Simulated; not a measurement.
Someone meant to run HF/STO-3G on HZn (SMILES [ZnH+]), charge +1, singlet, at a GFN2-xTB geometry (such geometries of metal compounds can be far from the true shape).

The program was given this input:
Input:
```yaml
crystal:
  periodic: [false, false, false]
  atoms:
    - {symbol: Zn, position_ang: [-0.00000000, -0.00000000, -0.04856787]}
    - {symbol: H, position_ang: [0.00000000, 0.00000000, 1.45703598]}
basis:
  gaussian:
    orbitals: STO-3G
hamiltonian:
  xc: hf
total_charge: 1
accuracy: tight
```

What the program printed (banner, timings and long lists left out):

```
Error: YAML parse error: error: line 12 column 1: unknown variant `tight`, expected one of low, medium, high
  --> <input>:12:1
   |
10 |   xc: hf
11 | total_charge: 1
12 | accuracy: tight
   | ^ unknown variant `tight`, expected one of low, medium, high
```

Q: Diagnose this run.

A: accuracy has a value that isn't offered. The program stops before any SCF cycle: `Error: YAML parse error: error: line 12 column 1: unknown variant 'tight', expected one of low, medium, high`. Mend: low, medium or high.
```diff
 total_charge: 1
-accuracy: tight
```
The mended run converges to -1757.65984 Eh.
